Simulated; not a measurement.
```yaml
crystal:
  periodic: [false, false, false]
  atoms:
    - {symbol: O, position_ang: [-0.619531, 1.606050, 1.303856]}
    - {symbol: Ge, position_ang: [0.153300, 0.341204, 0.368869]}
    - {symbol: F, position_ang: [1.656158, -0.051321, 1.472548]}
    - {symbol: C, position_ang: [0.106824, -0.901261, -0.862970]}
    - {symbol: O, position_ang: [0.749451, 0.560763, -1.276262]}
    - {symbol: H, position_ang: [-1.169183, 1.900685, 0.412480]}
    - {symbol: H, position_ang: [0.554096, -2.137920, -0.902648]}
    - {symbol: H, position_ang: [-1.146455, -1.541159, -1.175344]}
basis:
  gaussian: {orbitals: def2-TZVPP}
hamiltonian: {xc: {name: PBE0}, dispersion: d3bj}
accuracy: high
output: {forces: true}
```

```sh
$ dft run in.yaml --threads 4 --pin off --events-out ev --progress --plain --max-ram 10444MiB
```

Output, abridged:

```
Functional definition: PBE0
3708 factors; integrals over basis functions are off by at most 4.8e-8 eV
mean field evaluation 1: about -64389.6300 eV, gradient 7.6e1 eV
mean field evaluation 2: about -64362.8401 eV, gradient 1.4e2 eV
mean field evaluation 4: about -64399.1082 eV, gradient 9.2e0 eV
mean field evaluation 8: about -64399.3941 eV, gradient 1.4e0 eV
mean field evaluation 16: about -64399.3980 eV, gradient 1.8e-4 eV
mean field -64399.39800290 eV, -2366.6342251267 hartree, gradient 5.5e-8 eV, S^2 0.000000; 0 other end points of the search recorded, 0 dependent functions left out
reference -64399.39800550 eV, -2366.6342252224 hartree; 33, 33 occupied and 181, 181 virtual orbitals, 3708 factors
Total energy: -64399.52297811 eV, -2366.6388178811 hartree
Atom 0 at    -0.619531     1.606050     1.303856 Å, force    -2.238861     0.479301    -4.501429 eV/Å
Atom 1 at     0.153300     0.341204     0.368869 Å, force     4.414056     0.690841     5.703354 eV/Å
Atom 2 at     1.656158    -0.051321     1.472548 Å, force    -2.464444     0.795058    -1.547348 eV/Å
Atom 3 at     0.106824    -0.901261    -0.862970 Å, force    -2.978878    -6.929955    -2.762894 eV/Å
Atom 4 at     0.749451     0.560763    -1.276262 Å, force    -1.328370    -2.683884    -0.674376 eV/Å
Atom 5 at    -1.169183     1.900685     0.412480 Å, force     1.312252    -0.031095     3.673054 eV/Å
Atom 6 at     0.554096    -2.137920    -0.902648 Å, force     0.126757     4.544305     0.107072 eV/Å
Atom 7 at    -1.146455    -1.541159    -1.175344 Å, force     3.157487     3.135430     0.002568 eV/Å
Dipole moment:    -0.852615    -0.208199    -0.311733 e Å
```

Hardware: 4 threads of a server CPU on a shared host. Wall time 28 s, peak host memory 1.3 GiB.
